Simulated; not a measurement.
Results of a calculation; reference values are marked as such.
Pa XV, configuration [Xe] 4f14 5d9. Code: a radial shooting solver on a logarithmic mesh with Libxc functionals. Model: scalar-relativistic Kohn-Sham, LDA (Slater exchange, VWN5 correlation), spin-polarised, spherical densities, finite nucleus; open shells are filled with parallel spins first (spin-orbit coupling, left out, can overturn this in heavy ions); Fermi nuclear charge, rms radius 5.6995 fm.

Radial electron density D(r) = 4 pi r^2 rho(r):

```
   r/bohr * D(r) (the largest magnitude, 178, reaches the edge; | marks zero)
0.0007295 |   *
0.0008425 |    *
0.0009653 |     *
 0.001115 |      *
 0.001287 |        *
 0.001475 |          *
 0.001703 |            *
 0.001952 |              *
 0.002254 |                *
 0.002603 |                   *
 0.002982 |                      *
 0.003444 |                         *
 0.003946 |                            *
 0.004557 |                               *
 0.005263 |                                  *
 0.006029 |                                    *
 0.006963 |                                      *
 0.007978 |                                       *
 0.009213 |                                       *
  0.01064 |                                       *
  0.01219 |                                     *
  0.01408 |                                    *
  0.01613 |                                   *
  0.01863 |                                   *
  0.02151 |                                    *
  0.02465 |                                       *
  0.02846 |                                            *
  0.03261 |                                                 *
  0.03766 |                                                     *
  0.04349 |                                                      *
  0.04983 |                                                    *
  0.05755 |                                                *
  0.06646 |                                            *
  0.07614 |                                           *
  0.08794 |                                            *
   0.1007 |                                                *
   0.1164 |                                                    *
   0.1344 |                                                  *
    0.154 |                                            *
   0.1778 |                                    *
   0.2037 |                               *
   0.2352 |                                *
   0.2717 |                                    *
   0.3113 |                                    *
   0.3595 |                                *
   0.4118 |                        *
   0.4756 |                *
   0.5493 |            *
   0.6293 |           *
   0.7268 |          *
   0.8327 |        *
   0.9616 |     *
    1.111 |  *
    1.272 | *
    1.469 |*
    1.684 *
    1.944 *
    2.245 *
    2.572 *
```

D(r) has 4 maxima, at r = 0.00878, 0.0431, 0.120, 0.297 bohr, and minima at 0.0176, 0.0761, 0.214 bohr, inside which lie 1.85, 10.88, 30.22 electrons.

Cost: the calculation behind this took 0.27 s (wall time) on one thread (processor not recorded).
